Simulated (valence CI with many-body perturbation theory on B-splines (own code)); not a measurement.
Energy levels of At12+

Computed by relativistic CI+MBPT: five valence electrons over a frozen Dirac-Fock core [Xe] 4f14, a basis of 7 s, 7 p, 8 d, 6 f, 4 g, 1 h functions for each j, with the one-electron correlation potential Σ1 (screened to all orders), the two-electron term Σ2, the three-electron term Σ3, Breit, model QED; selected single and double excitations, second order for the rest, scaled by the run's own slope (own B-spline code, finite nucleus).

No measured spectrum was set against this ion. As an estimate, terms of the open shell hold to 2 to 4 % of their energy, and close levels can change places. Among the levels kept, up to 540 cm⁻¹ of a level comes from second order outside the variational space, and about a tenth of that is noise between levels of different J, which matters for small intervals. The list stops below the first excitations out of the core. Only levels of the ground parity were solved; by the run's estimate the other parity begins above the list, which can be wrong where configurations are misplaced.

Levels 1 to 41 of 41, with energies above the lowest level, (5d3/2^4 5d5/2) J=5/2. "Leading %" is the weight of the configuration and term that name the level; weights of strongly mixed levels are sums over their largest components and can fall short. In the jj column 3d3/2^4 stands for four electrons in 3d with j = 3/2. Lifetimes count E1, E2, E3, M1 and M2 decay at the calculated energies, and are blank where another channel may lead or the interval is too uncertain; long ones can be off by a factor of two.

| No. | Configuration | Term | J | E (eV) | Leading % | Lifetime | Leading jj | g |
| --- | --- | --- | --- | --- | --- | --- | --- | --- |
| 1 | 5d5 | 6S | 5/2 | 0.000 | 38 |  | 5d3/2^4 5d5/2 (71 %) | 1.596 |
| 2 | 5d5 | 6S | 5/2 | 3.252 | 32 | 1.56 ms | 5d3/2^3 5d5/2^2 (61 %) | 1.229 |
| 3 | 5d5 | 4G | 7/2 | 5.259 | 42 | 2.56 ms | 5d3/2^3 5d5/2^2 (96 %) | 1.150 |
| 4 | 5d5 | 4D | 3/2 | 5.455 | 44 | 789 μs | 5d3/2^3 5d5/2^2 (95 %) | 1.250 |
| 5 | 5d5 | 4G | 11/2 | 5.695 | 48 |  | 5d3/2^3 5d5/2^2 (93 %) | 1.147 |
| 6 | 5d5 | 4G | 9/2 | 6.195 | 49 | 124 ms | 5d3/2^3 5d5/2^2 (85 %) | 1.156 |
| 7 | 5d5 | 4D | 5/2 | 6.390 | 38 | 2.75 ms | 5d3/2^3 5d5/2^2 (72 %) | 1.134 |
| 8 | 5d5 | 4P | 1/2 | 6.745 | 53 | 24.9 ms | 5d3/2^3 5d5/2^2 (76 %) | 1.786 |
| 9 | 5d5 | 2F | 7/2 | 7.546 | 33 | 12.0 ms | 5d3/2^3 5d5/2^2 (87 %) | 1.117 |
| 10 | 5d5 | 2D | 5/2 | 8.505 | 36 | 503 μs | 5d3/2^2 5d5/2^3 (63 %) | 1.228 |
| 11 | 5d5 | 2D | 3/2 | 9.305 | 51 | 2.78 ms | 5d3/2^3 5d5/2^2 (64 %) | 0.790 |
| 12 | 5d5 | 4D | 7/2 | 9.386 | 49 | 1.11 ms | 5d3/2^2 5d5/2^3 (91 %) | 1.215 |
| 13 | 5d5 | 2I | 11/2 | 9.693 | 56 | 1.49 ms | 5d3/2^2 5d5/2^3 (94 %) | 1.067 |
| 14 | 5d5 | 4G | 9/2 | 10.033 | 44 | 1.56 ms | 5d3/2^2 5d5/2^3 (86 %) | 1.149 |
| 15 | 5d5 | 4D | 1/2 | 10.176 | 71 | 851 μs | 5d3/2^2 5d5/2^3 (92 %) | 0.673 |
| 16 | 5d5 | 4P | 3/2 | 10.626 | 52 | 407 μs | 5d3/2^2 5d5/2^3 (92 %) | 1.201 |
| 17 | 5d5 | 2I | 13/2 | 10.669 | 99 | 6.77 ms | 5d3/2^2 5d5/2^3 (99 %) | 1.076 |
| 18 | 5d5 | 2F | 5/2 | 10.924 | 41 | 792 μs | 5d3/2^2 5d5/2^3 (88 %) | 1.012 |
| 19 | 5d5 | 2H | 9/2 | 11.991 | 51 | 548 μs | 5d3/2^2 5d5/2^3 (99 %) | 1.111 |
| 20 | 5d5 | 2G | 7/2 | 12.233 | 60 | 2.27 ms | 5d3/2^2 5d5/2^3 (97 %) | 0.994 |
| 21 | 5d5 | 4F | 5/2 | 12.411 | 57 | 595 μs | 5d3/2^2 5d5/2^3 (92 %) | 1.037 |
| 22 | 5d5 | 2D | 3/2 | 12.969 | 86 | 1.38 ms | 5d3/2^2 5d5/2^3 (64 %) | 0.819 |
| 23 | 5d5 | 2S | 1/2 | 13.499 | 47 | 613 μs | 5d3/2^2 5d5/2^3 (61 %) | 1.858 |
| 24 | 5d5 | 2F | 7/2 | 13.535 | 44 | 885 μs | 5d3/2^2 5d5/2^3 (85 %) | 1.060 |
| 25 | 5d5 | 4P | 5/2 | 14.319 | 35 | 239 μs | 5d3/2 5d5/2^4 (84 %) | 1.235 |
| 26 | 5d5 | 2G | 9/2 | 14.744 | 64 | 1.36 ms | 5d3/2^2 5d5/2^3 (81 %) | 1.104 |
| 27 | 5d5 | 4F | 7/2 | 15.676 | 33 | 353 μs | 5d3/2 5d5/2^4 (96 %) | 1.195 |
| 28 | 5d5 | 2H | 11/2 | 16.189 | 61 | 396 μs | 5d3/2 5d5/2^4 (97 %) | 1.070 |
| 29 | 5d5 | 2D | 3/2 | 16.306 | 51 | 284 μs | 5d3/2 5d5/2^4 (83 %) | 0.903 |
| 30 | 5d5 | 2D | 5/2 | 17.093 | 64 | 429 μs | 5d3/2 5d5/2^4 (49 %) | 1.134 |
| 31 | 5d5 | 2P | 3/2 | 17.438 | 78 | 878 μs | 5d3/2^2 5d5/2^3 (85 %) | 1.215 |
| 32 | 5d5 | 2G | 9/2 | 17.478 | 73 | 524 μs | 5d3/2 5d5/2^4 (79 %) | 1.112 |
| 33 | 5d5 | 2D | 5/2 | 18.139 | 64 | 463 μs | 5d3/2 5d5/2^4 (39 %) | 1.109 |
| 34 | 5d5 | 2G | 7/2 | 18.516 | 66 | 489 μs | 5d3/2 5d5/2^4 (88 %) | 0.977 |
| 35 | 5d5 | 2P | 1/2 | 20.161 | 71 | 429 μs | 5d3/2 5d5/2^4 (75 %) | 1.015 |
| 36 | 5d5 | 2D | 3/2 | 22.522 | 77 | 272 μs | 5d3/2 5d5/2^4 (87 %) | 0.881 |
| 37 | 5d5 | 2D | 5/2 | 22.696 | 64 | 173 μs | 5d5/2^5 (70 %) | 1.164 |
| 38 | 5d4.6s | 4P | 1/2 | 51.590 | 41 | 1.32 μs | 5d3/2^4 6s (87 %) | 2.548 |
| 39 | 5d4.6s | 6D | 3/2 | 54.635 | 68 | 1.70 μs | 5d3/2^3 5d5/2 6s (89 %) | 1.785 |
| 40 | 5d4.6s | 4D | 1/2 | 56.050 | 42 | 636 ns | 5d3/2^3 5d5/2 6s (85 %) | 1.056 |
| 41 | 5d4.6s | 6D | 5/2 | 56.285 | 69 | 1.68 μs | 5d3/2^3 5d5/2 6s (62 %) | 1.541 |

The ionisation energy to 5d4 3P_0 of the next ion comes out as 236.55 eV (NIST: 236 ± 3 eV (theoretical)). All 41 levels together are meant to be complete up to 56.659 eV.

The run behind this took 11 min of wall time on one thread of Intel Xeon at 2.3 GHz. The host was shared, so the time is rough.
